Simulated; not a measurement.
Values are calculated unless marked as measured or tabulated.
Species: neutral lead. Configuration: [Xe] 4f14 5d9.5 6s2 6p2 6d0.5 (fractional occupations, a model configuration). Level of theory: non-relativistic Kohn-Sham, r2SCAN, spin-polarised, spherical densities, point nucleus; open shells are filled with parallel spins first (spin-orbit coupling, left out, can overturn this in heavy ions); meta-GGA in the generalised Kohn-Sham scheme; relativity is left out, which matters for an element this heavy (a radial shooting solver on a logarithmic mesh with Libxc functionals).

Radial electron density D(r) = 4 pi r^2 rho(r):

```
   r/bohr * D(r) (the largest magnitude, 148, reaches the edge; | marks zero)
 0.002538 |       *
 0.003027 |         *
 0.003609 |            *
 0.004304 |                *
 0.005132 |                    *
  0.00612 |                         *
 0.007356 |                             *
 0.008772 |                                 *
  0.01046 |                                    *
  0.01247 |                                      *
  0.01487 |                                      *
  0.01788 |                                     *
  0.02132 |                                    *
  0.02542 |                                   *
  0.03031 |                                      *
  0.03614 |                                           *
  0.04345 |                                                 *
  0.05181 |                                                      *
  0.06178 |                                                      *
  0.07367 |                                                  *
  0.08784 |                                              *
   0.1056 |                                              *
   0.1259 |                                                  *
   0.1501 |                                                   *
    0.179 |                                              *
   0.2135 |                                    *
   0.2546 |                              *
    0.306 |                                *
   0.3649 |                                   *
   0.4351 |                               *
   0.5188 |                     *
   0.6186 |            *
   0.7436 |         *
   0.8867 |        *
    1.057 |       *
    1.261 |    *
    1.503 |  *
    1.807 | *
    2.155 |*
     2.57 |*
    3.064 |*
    3.654 *
    4.392 *
    5.237 *
    6.245 *
    7.447 *
     8.88 *
    10.59 *
    12.73 *
    15.18 *
     18.1 *
    21.58 *
    25.73 *
    30.93 *
```

D(r) has 5 maxima, at r = 0.0137, 0.0570, 0.145, 0.365, 11.4 bohr, and minima at 0.0238, 0.0967, 0.261, 8.40 bohr, inside which lie 1.93, 11.45, 30.45, 81.62 electrons.

Cost: the run behind this took 0.39 s of wall time on one thread (processor not recorded).
